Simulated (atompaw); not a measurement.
**PBEsol PAW (atompaw) dataset for carbon, non-relativistic all-electron reference.**

- Element: carbon (C)
- Generator: atompaw 4.2.0.5
- Type: PAW
- Functional: PBEsol
- Relativity: non-relativistic
- Frozen core: [He]
- Valence charge: 4
- Reference configuration: 2s2 2p2
- Partial waves: 2s (bound): rc 2.00 bohr; 2s channel at 0.7 Ry: rc 1.45 bohr; 2p (bound): rc 2.00 bohr; 2p channel at 0.5 Ry: rc 2.00 bohr; 3d channel at 0.45 Ry: rc 2.00 bohr; 3d channel at 2.65 Ry: rc 2.00 bohr
- Local potential: vpsmatchnc scheme with l = 3 at 0.5 Ry, radius 1.60 bohr
- Core correction: smooth core density matched at 1.00 bohr
- Augmentation charge: sinc compensation charge, radius 1.85 bohr; PAW radius 2.00 bohr; waves and projectors: custom rrkj vanderbiltortho

Calculated quality:

* Cutoffs needed: 15 Ry and 21 Ry (the cutoffs (Ry, on a coarse ladder) from which the occupation-weighted sum of valence levels, in a spherical-Bessel basis at the reference potential, stays within 10 and 1 mRy of its value at 400 Ry)
* Ghost test: no extra level below or beside the all-electron valence levels (s, p, d, f tested) (spherical-Bessel basis up to 400 Ry, 20 bohr box)
* Lowest eigenvalue of the overlap operator: 0.58 (d channel)
* Overlap eigenvalues printed by atompaw (projector basis): 0.0484, 0.0923, 7.49, 70.2, 170, 354
* Share of each valence orbital outside the PAW sphere: 2s 23 %, 2p 34 %

Generation and tests took about 0.39 s on one core of a shared server CPU.
